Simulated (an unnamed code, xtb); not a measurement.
# C4H9GeNSi: 10 structures ranked

10 gas-phase structures of C4H9GeNSi, from a drawn sample of its isomers (lower ones may exist). Each was relaxed with GFN2-xTB; where two conformers were screened, the lower at r2SCAN-D4/def2-SVP is listed:

A. `C#C/C=C/[N]([SiH3])[GeH3]`, a singlet
B. `N#C[C@@]1([SiH3])C[CH2][GeH2]1`, a singlet
C. `N#C[C@@H]1[CH2][GeH2][C@@H]1[SiH3]`, a singlet
D. `N#[C][Ge@H]([SiH3])[CH]1CC1`, a singlet
E. `C#C[Si@@H]1NC[CH2][GeH2]1`, a singlet
F. `N#C[C]1([GeH3])C[SiH2]C1`, a singlet
G. `N#C[C@@H]1C[C@H]1[SiH2][GeH3]`, a singlet
H. `C=N[Si@@H]1C=C[CH2][GeH2]1`, a singlet
I. `C#C/C=C\[N]([SiH3])[GeH3]`, a singlet
J. `N#CC/C=C/[SiH2][GeH3]`, a singlet

Question: Estimate their order in r2SCAN-D4/def2-SVP energy at these geometries, lowest first.

Answer: Calculated order at r2SCAN-D4/def2-SVP: H (0.000), E (0.498), B (0.578), D (0.604), J (0.691), G (0.695), C (0.708), F (0.760), A (1.479), I (1.540) eV. Less than 1 kcal/mol parts B and D; J and G; G and C, so the order within those pairs means little.

Energies above the lowest of each column, in eV; the last columns are at PBE-D3(BJ)/def2-SVP geometries and were run for some of them only (a dash: not run or not comparable):

| structure | GFN2-xTB | HF/STO-3G | r2SCAN-D4/def2-SVP | PBE-D3(BJ)/def2-SVP | CCSD(T)/def2-SVP + ΔMP2/def2-TZVPP |
| --- | --- | --- | --- | --- | --- |
| H | 0.000 | 0.501 | 0.000 | 0.000 | 0.000 |
| E | 0.193 | 0.512 | 0.498 | 0.579 | 0.348 |
| B | 0.403 | 0.224 | 0.578 | 0.619 | 0.492 |
| D | 0.441 | 0.000 | 0.604 | 0.670 | – |
| J | 0.461 | 0.759 | 0.691 | 0.655 | – |
| G | 0.159 | 0.502 | 0.695 | 0.681 | – |
| C | 0.566 | 0.336 | 0.708 | – | – |
| F | 0.383 | 0.194 | 0.760 | – | – |
| A | 0.043 | 2.443 | 1.479 | – | – |
| I | 0.106 | 2.599 | 1.540 | – | – |

CCSD(T)/def2-SVP + ΔMP2/def2-TZVPP puts H lowest of those it was run on; HF/STO-3G picks D. Flexible structures stand in one conformer each, not always the lowest. Frequencies (GFN2-xTB) were run for B, E, H alone. The ΔMP2 step shifts differences by up to 0.269 eV, which makes them less sure. ΔMP2 is the change of the MP2 energy from the smaller to the larger basis.

Over these structures GFN2-xTB departs from r2SCAN-D4/def2-SVP by 0.393 eV on average once a common shift is removed. The r2SCAN-D4/def2-SVP energy: about 2.5 s on a shared host (unnamed code).

Hardware for the timed runs behind this: 4 threads of Arm Neoverse V2. The machines were shared, and the unnamed code was a development build.
